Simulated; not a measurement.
Isolated molecules relaxed with PBE0-D4/def2-TZVP; ΔE leaves out vibrations. CCSD(T)/CBS is the MP2 limit (def2-TZVPP, def2-QZVPP) plus CCSD(T) − MP2 in def2-TZVPP, frozen cores. DFT in def2-TZVPP. B3LYP here is the variant with VWN-RPA as its local correlation; programs differ in this. Each species was taken in one conformer, which may not be the lowest.

Consider the formal exchange of groups at a B–O bond: `CCOBF` + `C[SiH2]CF` → `C[SiH2]C(F)BF` + `CCO`.

```csv
level,ΔE (kcal/mol),difference from CCSD(T)/CBS
r2SCAN-D4,34.3,-0.1
PBE0-D4,33.3,-1.1
B3LYP-D4,34.9,0.5
ωB97M-V,34.1,-0.3
B2PLYP,35.7,1.3
r2SCAN,34.4,0.0
PBE0,33.8,-0.6
B3LYP,35.7,1.3
HF/def2-TZVPP,37.7,3.3
SCS-MP2/def2-TZVPP,35.7,1.3
CCSD/def2-TZVPP,35.1,0.7
CCSD(T)/def2-TZVPP,34.8,0.4
HF/def2-QZVPP,38.0,3.6
SCS-MP2/def2-QZVPP,35.6,1.2
MP2/CBS(def2),34.8,0.4
CCSD/CBS(def2),34.7,0.3
CCSD(T)/CBS,34.4,0
```

Largest T1 diagnostic among the species: 0.012.

In def2-TZVPP, CCSD(T) changes the Hartree–Fock value by −2.9 kcal/mol (the triples alone add −0.3 kcal/mol) and MP2 changes it by −2.5 kcal/mol. The D4 term adds −0.8 kcal/mol with B3LYP and −0.4 kcal/mol with PBE0; it sums over pairs of atoms, weighted by their polarisabilities, and B3LYP, whose exchange is more repulsive, gets the larger term.

CCSD(T)/CBS has its own doubt, a few kJ/mol and more with outer-core shells, so smaller differences from it don't rank the levels.

Wall-clock times of runs on species here (9 to 13 atoms): PBE0-D4/def2-TZVPP single point (4 runs), 2.1 to 6.5 s each on 2 to 4 threads, plus one NVIDIA H100 GPU for one of the runs; PBE0-D4/def2-TZVP vibrational analysis (3 runs), 63 s to 3.1 min each on 2 to 4 threads. They ran on AMD EPYC 7R13 or Arm Neoverse V1 (where recorded). Some hosts and some GPUs were shared with other jobs. The program was a development build.
